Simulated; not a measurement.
The mean radii <r> (bohr) of the occupied orbitals of an atom or ion are listed with their occupations. Method: scalar-relativistic Kohn-Sham, exchange-only B88, spin-unpolarised, spherical densities, point nucleus; computed with a radial shooting solver on a logarithmic mesh with Libxc functionals.

orbital  occ.      <r>
1s          2  0.01138
2s          2  0.04775
2p          6  0.04633
3s          2   0.1238
3p          6   0.1312
3d         10   0.1201
4s          2   0.2653
4p          6   0.2917
4d         10   0.3013
4f         14   0.2897
5s          2   0.5342
5p          6   0.6103
5d         10   0.7020
6s          2    1.169
6p          6    1.489
5f         14   0.9844

Name the element and its charge.

Answer. Z = 103, lawrencium, charge +3: Lr3+ in [Rn] 5f14. The 1s radius gives Z: for a bare nucleus <r> = (2 gamma + 1)/(2Z) with gamma = sqrt(1 - (Z/c)^2), 0.01126 bohr for Z = 103, and screening makes it slightly larger (0.01138 here). The occupations add up to 100, and the charge is Z minus that.

Timing: the calculation behind this took 0.2 s of wall time on one thread (processor not recorded).
